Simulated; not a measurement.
Molecule: NO, net charge 0, doublet state. 
Structure (B3LYP-D3(BJ)/def2-TZVP minimum search):
```xyz
2

N      0.0000     0.0000    -0.6106
O      0.0000     0.0000     0.5343
```
Charge 0, spin multiplicity 2.

Basis-set convergence of Hartree-Fock and CCSD correlation energies (hartree) with the program. Cores are frozen in the correlated levels unless marked. UHF or UKS for open shells. No spin-orbit coupling. No relativistic terms.

 The program attaches cautions to coupled-cluster runs of this state: large orbital response.

```json
[
 {"basis": "aug-cc-pVDZ", "functions": "46", "E(HF)": "-129.27057", "E(corr, CCSD)": "-0.34049"},
 {"basis": "aug-cc-pVTZ", "functions": "92", "E(HF)": "-129.29919", "E(corr, CCSD)": "-0.40753"},
 {"basis": "aug-cc-pVQZ", "functions": "160", "E(HF)": "-129.30778", "E(corr, CCSD)": "-0.42964"}
]
```

Extrapolating the two largest sets (X = 3 and 4) as X^-3: E(corr) = (64·(-0.42964) - 27·(-0.40753))/37 = -0.4458 Eh, an estimate of the basis-set limit. The largest set recovers 96.4 % of it, the smallest 76.4 %.
